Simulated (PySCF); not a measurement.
CH3NO, charge +1, doublet, at the geometry optimised at the base level (a state made from the parent by changing its charge; the spin is typed, not shown lowest). Base run: B3LYP/3-21G, frequencies in PySCF.

Here is a job for PySCF.
```python
from pyscf import gto, scf, dft
from pyscf.hessian import thermo

mol = gto.Mole()
mol.atom = '''
    N    -1.06140850    0.13169662    0.22418033
    C     0.18990318    0.34917913   -0.04757028
    O     1.10912494   -0.56058354   -0.22579245
    H    -1.44342299   -0.81519448    0.32476738
    H    -1.71427542    0.91099338    0.34809553
    H     0.57513933    1.37191832   -0.15036395
'''
mol.basis = '3-21g'
mol.charge = 1
mol.spin = 1
mol.verbose = 3
mol.build()

mf = dft.UKS(mol)
mf.xc = 'b3lyp'
mf.kernel()
hess = mf.Hessian().kernel()
freq = thermo.harmonic_analysis(mf.mol, hess)
thermo.dump_normal_mode(mf.mol, freq)
th = thermo.thermo(mf, freq['freq_au'], 298.15, 101325)
thermo.dump_thermo(mf.mol, th)
```

Variants of this job, named by their change:

| change | lowest frequency (cm⁻¹, imaginary negative) | highest frequency (cm⁻¹) | ZPE (kcal/mol) | G - E (kcal/mol) | S (cal/mol/K) | symmetry number |
|---|---|---|---|---|---|---|
| base | 491 | 3516 | 28.56 | 12.94 | 61.4 | 1 |
| geometry = the start, not optimised at this level | 376 | 3598 | 28.13 | 12.54 | 61.6 | 1 |
| isotope = D at atom 4 | 459 | 3483 | 26.44 | - | - | - |
| rotations projected out = off | 14 | 3516 | 28.68 | 9.30 | 79.6 | 1 |
| basis, same geometry = cc-pVDZ | 510 | 3565 | 28.19 | 12.57 | 61.5 | 1 |
| temperature (K) = 200 | 491 | 3516 | 28.56 | 18.77 | 57.2 | 1 |
| grids.level = 5 | 491 | 3516 | 28.56 | 12.95 | 61.4 | 1 |
| grids.level = 1 | 491 | 3516 | 28.57 | 12.95 | 61.4 | 1 |
| basis, same geometry = STO-3G | 322 | 4087 | 29.59 | 13.74 | 63.4 | 1 |

Harmonic values, unscaled, for an ideal gas; the base geometry was optimised at the base level, and rows that don't name a geometry use it.

Open shells are given as the SCF converged; they aren't shown to be the lowest states, and a large step between rows can be another state.
